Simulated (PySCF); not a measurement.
All of these have the formula C2H9ClSSi3. The calculation used TDDFT CAM-B3LYP/def2-SVPD, vertical, gas phase, core orbitals frozen in the response in PySCF. Geometries: GFN2-xTB; one conformer of each isolated species. Triplets are in the Tamm–Dancoff approximation. 'Strongest' means the level of largest summed f among the lowest 8 singlets; it needn't be the same kind of state in each.

Problem. Rank by computed HOMO–LUMO gap, lowest first.
A. `Cl[Si@@H]([SiH2]S[SiH3])C=C`
B. `Cl[SiH2][Si@H]1[C@@H](CS1)[SiH3]`
C. `Cl[SiH2][Si@@H]1C[SiH2]CS1`
D. `CS[Si@@H]1C[SiH2][Si@H]1Cl`

Solution. D (7.52 eV), B (7.83 eV), C (8.23 eV), A (8.60 eV).

| SMILES | gap (eV) | f (S1) | strongest (eV) | α (au) | LUMO (eV) | S1 (eV) | S1 mainly |
| --- | --- | --- | --- | --- | --- | --- | --- |
| CS[Si@@H]1C[SiH2][Si@H]1Cl | 7.52 | 0.013 | 6.03 | 141.6 | -0.43 | 4.48 | H→L (87%) |
| [SiH3][C@@H]1CS[Si@H]1[SiH2]Cl | 7.83 | 0.011 | 6.17 | 135.9 | -0.24 | 4.71 | H→L (94%) |
| Cl[SiH2][Si@@H]1C[SiH2]CS1 | 8.23 | 0.009 | 6.77 | 134.9 | 0.17 | 5.17 | H→L (75%) |
| C=C[Si@@H](Cl)[SiH2]S[SiH3] | 8.60 | 0.006 | 6.73 | 140.5 | -0.03 | 5.49 | H→L (92%) |

H and L stand for HOMO and LUMO.

- `CS[Si@@H]1C[SiH2][Si@H]1Cl`: Löwdin shares by element: HOMO sulfur 54%, silicon 21% or more, carbon 7% or more (atoms not listed hold the other 17%); LUMO silicon 59%, chlorine 11% (atoms not listed hold the other 30%).
- `[SiH3][C@@H]1CS[Si@H]1[SiH2]Cl`: Löwdin shares by element: HOMO sulfur 66%, carbon 10% or more, silicon 9% or more; LUMO silicon 47% or more, sulfur 14%, chlorine 11% (atoms not listed hold the other 28%).
- `Cl[SiH2][Si@@H]1C[SiH2]CS1`: Löwdin shares by element: HOMO sulfur 64%, carbon 11% or more, silicon 9% or more (atoms not listed hold the other 15%); LUMO silicon 45% or more, chlorine 15%, sulfur 12% (atoms not listed hold the other 28%).
- `C=C[Si@@H](Cl)[SiH2]S[SiH3]`: Löwdin shares by element: HOMO sulfur 69%, silicon 18% or more; LUMO silicon 36% or more, sulfur 13%, chlorine 11% (atoms not listed hold the other 40%).

Without π bonds the low states are Rydberg-like; a valence basis with one diffuse set may place them up to an eV too high.

Cost: 4 timed runs behind this (TDDFT CAM-B3LYP/def2-SVPD; inputs of 16 atoms) took 59 s to 2.2 min of wall time each, on one thread of Arm Neoverse N1 or Arm Neoverse V2. The hosts were shared with other jobs.
